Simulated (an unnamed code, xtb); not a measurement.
PBE-D3(BJ) against CCSD(T) for [C(O)H]+, multiplicity 1. Each level is taken at its own relaxed geometries (xtb for GFN-FF, GFN2-xTB; the unnamed code for the rest; where no basis is named, def2-TZVP; correlated levels with the program's default frozen cores; DFT functionals carry a dispersion term only where D3 is named; B3LYP without a tag has the VWN-RPA local term).

The structure compared is the lowest at CCSD(T) among those that both levels reach and that pass the checks made (modes over 15 cm⁻¹, clear bonding, no singlet with degenerate open orbitals and, where defined, T1 under 0.022 for singlets or 0.03 for open shells and <S²> within 0.1 of the pure value). Its geometry at CCSD(T):

```xyz
3

C     -0.0048     0.0000    -0.0004
O      1.1052     0.0000     0.0576
H     -1.1004     0.0000    -0.0572
```
Charge +1, spin multiplicity 1.

```
quantity                               GFN-FF  GFN2-xTB  B3LYP/6-31G*  HF/STO-3G     HF  PBE-D3(BJ)  PBE0-D3(BJ)  CCSD(T)  PBE-D3(BJ) − CCSD(T)
-------------------------------------  ------  --------  ------------  ---------  -----  ----------  -----------  -------  --------------------
mean C–H bond (Å)                       1.080     1.098         1.099      1.129  1.087       1.105        1.098    1.097                +0.007
mean O–C bond (Å)                       1.270     1.091         1.113      1.138  1.077       1.113        1.100    1.112                +0.002
highest mode (cm⁻¹)                         -      2972          3259       3478   3381        3142         3227     3212                   -71
harmonic zero-point energy (kcal/mol)       -      9.96         10.38      11.11  11.19        9.99        10.39    10.16                 -0.17
```

A dash: that level gave no like point that passes the checks, or, for GFN-FF, its modes and saddle points are not compared.

The ab initio and DFT runs are restricted. Only some starts were tried; other isomers or loose complexes may lie lower. Modes are matched by rank, not by symmetry. 

CCSD(T) is a level with limits of its own, so these are differences from it and not errors. Differences are taken before rounding.
GFN-FF: This run started from a geometry bent to 90°. Another run has a much lower point of the same bonds, symmetry and general shape, so these bond lengths may reflect the force-field terms assigned at that start.
GFN-FF builds its bonding topology from the geometry at which each relaxation starts.
Bonds are judged by distance (1.2 times the sum of covalent radii, 1.32 for bridging hydrogen, 1.5 where pieces are held stiffly; atoms across a flat four-ring of two O, N, S or halogen bridges, and doubly bridged s-block atoms, are not joined).
